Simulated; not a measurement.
Results of a calculation; reference values are marked as such.
Species: U XXVI. Configuration: [Kr] 4d10 4f14 5s2 5p5. Level of theory: Dirac Kohn-Sham, BLYP, spin-unpolarised, spherical densities, finite nucleus; open shells fill j = l - 1/2 first; Fermi nuclear charge, rms radius 5.8571 fm (a radial shooting solver on a logarithmic mesh with Libxc functionals).

Normalised radial functions P(r) = r R(r) (large component), r in bohr:

r,4f7/2,5p3/2
0.0007122,0.0000,0.0018
0.001054,0.0000,0.0037
0.001572,0.0000,0.0078
0.002327,0.0000,0.0157
0.003444,0.0000,0.0311
0.005138,0.0000,0.0609
0.007604,0.0001,0.1131
0.01125,0.0005,0.1977
0.01679,0.0022,0.3169
0.02484,0.0088,0.4286
0.03677,0.0323,0.4284
0.05485,0.1094,0.1551
0.08118,0.3128,-0.3618
0.1201,0.7366,-0.6124
0.1792,1.3545,0.0514
0.2652,1.7656,0.8722
0.3925,1.5271,0.1785
0.5856,0.7739,-1.2927
0.8667,0.1925,-1.1681
1.283,0.0162,-0.2785
1.913,0.0002,-0.0127

4f7/2: eigenvalue -965.79 eV, 0 radial nodes, <r> = 0.348 bohr, 90 % of the charge inside 0.536 bohr. 5p3/2: eigenvalue -735.17 eV, 3 radial nodes at r = 0.0624, 0.176, 0.411 bohr, <r> = 0.702 bohr, 90 % of the charge inside 0.984 bohr.

Cost: the calculation behind this took 0.12 s of wall time on one thread (processor not recorded).
